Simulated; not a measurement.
The gradient vanishes at this geometry of C2H7Si2 (charge -1) (point group Cs).

```xyz
11

C      0.9406     1.1576    -0.4604
Si    -0.7068     0.8507    -0.7159
C     -1.8919    -0.5645    -0.1625
Si     2.0624     0.1151     0.4859
H     -1.5767     1.7892    -1.5301
H     -1.9289    -0.6297     0.9365
H     -1.5317    -1.5371    -0.5333
H     -2.9166    -0.4037    -0.5387
H      3.4964     0.6301     0.5549
H      2.2933    -1.3140    -0.0063
H      1.7600    -0.0937     1.9700
```
Charge -1, spin multiplicity 1.

Task: Is this stationary point a minimum or a saddle point for PBE-D3(BJ)/def2-TZVPD, restricted as run? Give the evidence from the Hessian.

Result: Saddle of order 2, 113i, 76i cm⁻¹. Modes (cm⁻¹): 113i, 76i, 66, 182, 256, 361, 553, 634, 644, 662, 700, 705, 872, 884, 934, 944, 1156, 1179, 1395, 1403, 1942, 1947, 1997, 2025, 2935, 3018, 3023. The lowest imaginary mode moves mainly H9, H11, H10, H8, H6. Stepping along it and relaxing lowers the energy by 7.71 kJ/mol: the bonds are kept (that point against this one: another conformation, H–Si–C–Si torsions 0/122/180° against 62/180°), and the point group is then Cs (minimum). The finite-difference Hessian keeps the D3 coordination weights fixed. Another start of this set ends 147.1 kJ/mol lower than the final point (bonds 4 C–H, 4 C–Si, 3 H–Si; Cs).
